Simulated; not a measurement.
O3+, 5 electrons, occupied as [He] 2s2 2p1 (the NIST ground configuration). Calculated with a radial shooting solver on a logarithmic mesh with Libxc functionals: non-relativistic Kohn-Sham, PBE, spin-polarised, spherical densities, point nucleus; open shells are filled with parallel spins first.

Normalised radial functions P(r) = r R(r), r in bohr:

| r | 2s up |
|---|---|
| 0.006908 | 0.0775 |
| 0.007665 | 0.0854 |
| 0.008437 | 0.0934 |
| 0.009362 | 0.1029 |
| 0.01031 | 0.1124 |
| 0.01143 | 0.1236 |
| 0.01259 | 0.1348 |
| 0.01397 | 0.1479 |
| 0.01537 | 0.1609 |
| 0.01706 | 0.1761 |
| 0.01878 | 0.1911 |
| 0.02083 | 0.2085 |
| 0.02293 | 0.2255 |
| 0.02545 | 0.2450 |
| 0.02801 | 0.2640 |
| 0.03108 | 0.2855 |
| 0.03421 | 0.3061 |
| 0.03796 | 0.3290 |
| 0.04179 | 0.3505 |
| 0.04637 | 0.3739 |
| 0.05104 | 0.3952 |
| 0.05618 | 0.4159 |
| 0.06234 | 0.4370 |
| 0.06862 | 0.4546 |
| 0.07614 | 0.4710 |
| 0.08382 | 0.4828 |
| 0.093 | 0.4909 |
| 0.1024 | 0.4932 |
| 0.1136 | 0.4888 |
| 0.125 | 0.4772 |
| 0.1387 | 0.4553 |
| 0.1527 | 0.4253 |
| 0.1695 | 0.3810 |
| 0.1865 | 0.3285 |
| 0.207 | 0.2583 |
| 0.2278 | 0.1809 |
| 0.2528 | 0.0837 |
| 0.2783 | -0.0175 |
| 0.3088 | -0.1381 |
| 0.3399 | -0.2574 |
| 0.3771 | -0.3920 |
| 0.4151 | -0.5176 |
| 0.457 | -0.6407 |
| 0.5071 | -0.7660 |
| 0.5582 | -0.8689 |
| 0.6193 | -0.9606 |
| 0.6817 | -1.0220 |
| 0.7564 | -1.0591 |
| 0.8327 | -1.0635 |
| 0.9239 | -1.0353 |
| 1.017 | -0.9803 |
| 1.128 | -0.8935 |
| 1.242 | -0.7939 |
| 1.378 | -0.6730 |
| 1.517 | -0.5571 |
| 1.684 | -0.4353 |
| 1.853 | -0.3324 |
| 2.056 | -0.2362 |
| 2.263 | -0.1638 |
| 2.511 | -0.1036 |
| 2.765 | -0.0638 |
| 3.068 | -0.0351 |
| 3.377 | -0.0188 |

2s up: eigenvalue -80.664 eV, 1 radial node at r = 0.274 bohr, <r> = 0.973 bohr, 90 % of the charge inside 1.51 bohr.

Time and hardware: the run behind this took 0.07 s (wall time) on one thread (processor not recorded).
